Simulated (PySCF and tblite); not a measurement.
2 regioisomers of C6H6N2O2:

```csv
isomer,SMILES
A,[CH3:1][C:2](=[O:3])[O:4][c:5]1[cH:6][cH:7][cH:8][n:9][n:10]1
B,[CH3:1][C:2](=[O:3])[O:4][c:5]1[cH:6][cH:7][n:8][n:9][cH:10]1
```

Protocol: conformer search, at most 6 conformers an isomer, GFN2-xTB geometries, energies PBE0/pcSseg-1 (D3(BJ) added where defined), GIAO shieldings PBE0/pcSseg-1, weights at 298.15 K with GFN2-xTB thermal terms. Programs: PySCF with density fitting and tblite.

(1) What shifts does each isomer give (ppm)?

Unscaled ¹⁵N shifts at such levels can be off by tens of ppm; differences between conformers or isomers are more reliable. Shifts are unscaled: against experiment ¹³C can be off by 15 ppm or more and ¹H by 0.8 ppm. The search found a single conformer for at least one isomer; other rotamers may be missing.

Results:

(1) 
A: ¹H (against TMS): 9.45 (H8, 1H), 7.88 (H6, 1H), 7.53 (H7, 1H), 2.48 (H1, 3H). ¹³C (against TMS): 175.1 (C2), 167.7 (C5), 154.0 (C8), 131.4 (C7), 125.3 (C6), 24.2 (C1). ¹⁵N (against NH3): 467.5 (N9), 436.8 (N10).

B: ¹H (against TMS): 9.61 (H10, 1H), 9.56 (H7, 1H), 8.38 (H6, 1H), 2.39 (H1, 3H). ¹³C (against TMS): 175.1 (C2), 157.2 (C5), 155.9 (C7), 147.4 (C10), 119.2 (C6), 24.8 (C1). ¹⁵N (against NH3): 471.9 (N9), 460.6 (N8).


¹⁵N shifts are against a computed isolated NH3 molecule, about 20 ppm from the liquid.

The run behind this (16 atoms in its input) took 1.9 min on one thread of AMD EPYC 7B13, with a peak memory of 0.95 GiB. The host was shared with other jobs, which can slow a run.
